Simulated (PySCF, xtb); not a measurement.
C2H3ClF2Si, SMILES F/C=C\[Si@H](F)Cl.

GFN2-xTB (xtb 6.7.1) at its own geometry gives an orbital gap of 4.65 eV and a dipole moment of 1.79 D.

Coordinates come from a PBE0-D3(BJ)/def2-SVP optimisation. The structure was generated by enumeration; whether it is a known compound was not checked. One conformer was computed; it need not be the lowest.

**Question.** What does PySCF with PBE/def2-TZVP give? (An estimate is asked for; the answer gives what the named calculation found.)

**Answer.** gap 5.05 eV (levels -7.12 and -2.08 eV), dipole 2.40 D.
